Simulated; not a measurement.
A nudged elastic band was laid between two geometries of AlF2HO + H2 (7 atoms, charge 0, multiplicity 1).

These are results of an electronic-structure code, RKS PBE-D4/def2-SVP, not measurements.

```json
{"movable images": "5", "climbing image": "yes", "spring": "5.0 eV/Å²", "optimiser": "quadratic models (default)", "start path": "through a guess of the saddle point", "force threshold": "0.05 eV/Å", "iteration limit": "60", "end points": "relaxed"}
```

Image 0:

```xyz
7
Properties=species:S:1:pos:R:3
Al -0.056 -0.053 0.257
O -0.057 -0.491 1.906
H -0.872 -0.711 2.382
F 1.390 0.000 -0.570
F -1.468 0.069 -0.628
H 0.248 2.138 0.483
H 0.053 1.896 1.196
```

Image 6:

```xyz
7
Properties=species:S:1:pos:R:3
Al 0.093 0.545 -0.100
O -0.017 0.133 1.859
H -0.897 -0.310 1.859
F 1.421 -0.335 -0.637
F -1.414 -0.229 -0.272
H 0.148 2.133 -0.130
H -0.095 0.911 2.447
```

**Question.** What changes between the two ends?

**Answer.** Bonds broken: H6–H7. Bonds formed: Al1–H6, O2–H7. AlF2HO + H2 becomes AlF2H3O.

**Question.** What energy profile does the band end with?

**Answer.** The forces met the threshold. The highest image is number 3 of 0 to 6, 0.63 eV above the first end and 0.69 eV above the last; the last end lies 0.06 eV below the first. A vibrational analysis at the climbing image gives one clearly imaginary mode, 1003i cm⁻¹: a first-order saddle point. The orbitals stay closed-shell, which can raise the energy where a bond breaks towards radicals; this wasn't checked here.

```csv
image,path coordinate (Å),energy (eV),H6–H7 (Å),Al1–H6 (Å),O2–H7 (Å)
0,0.00,0.00,0.78,2.22,2.49
1,0.41,0.04,0.78,2.19,2.16
2,0.83,0.27,0.83,1.98,1.72
3,1.24,0.63,1.07,1.76,1.27
4,1.77,0.19,1.70,1.63,1.00
5,2.30,-0.01,2.35,1.60,0.98
6,2.83,-0.06,2.86,1.59,0.98
```

**Question.** What is the geometry of the highest image?

**Answer.** 
```xyz
7
Properties=species:S:1:pos:R:3
Al 0.021 0.275 0.028
O -0.013 -0.015 1.848
H -0.807 -0.355 2.306
F 1.444 -0.138 -0.739
F -1.452 -0.037 -0.700
H 0.074 1.893 0.729
H -0.028 1.224 1.554
```

**Question.** What are the harmonic wavenumbers there?

**Answer.** 1003i, 177, 222, 311, 353, 460, 660, 713, 810, 937, 1038, 1322, 1724, 1878, 3711 cm⁻¹.

Run time: 110 s on 1 thread of Arm Neoverse V1, on a shared host, peak memory 0.13 GiB.
